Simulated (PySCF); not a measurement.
Bonds (- single, = double, # triple, : aromatic): C1-C2, C2-C3, C3=C4, C4-C5, C5:C6, C6:C7, C7:C8, C8:O9, C4-C2, O9:C5. C1 carries H10, H11, H12; C3 carries H13; C6 carries H14; C7 carries H15; C8 carries H16. Formal charges: C2 +1.

Total charge +1.

Geometry: GFN2-xTB; GIAO absolute shieldings from PySCF 2.14.0 with density-fitted response routines, gas phase, non-relativistic, averaged over equivalent atoms.

At wB97X/6-31G (95 basis functions, 14 s wall time on 1 thread of an Arm Neoverse V1, shared host):
```csv
atoms,σ (ppm)
C8,38.9
C2,40.3
C4,53.4
C6,57.4
C3,63.1
C5,69.4
C7,84.0
C1,191.6
O9,42.4
H13,23.91
H16,24.05
H14,24.23
H15,25.34
H10/H11/H12,29.62
```

Question: Predict the values at PBE0/pcSseg-1 on the same geometry.

Answer: 
| atoms | σ at PBE0/pcSseg-1 | change |
| --- | --- | --- |
| C8 | 13.8 | -25.1 |
| C2 | 15.4 | -24.9 |
| C4 | 33.0 | -20.4 |
| C6 | 33.1 | -24.3 |
| C3 | 36.7 | -26.4 |
| C5 | 45.0 | -24.4 |
| C7 | 58.3 | -25.7 |
| C1 | 172.8 | -18.8 |
| O9 | 15.8 | -26.6 |
| H13 | 22.60 | -1.31 |
| H16 | 22.83 | -1.22 |
| H14 | 22.89 | -1.34 |
| H15 | 23.91 | -1.43 |
| H10/H11/H12 | 28.22 | -1.40 |

The largest change is at O9 (aromatic ring oxygen). Cost: 188 basis functions, 26 s wall time on 1 thread of an Arm Neoverse V1, shared host. The order of the carbon signals is the same at both levels.
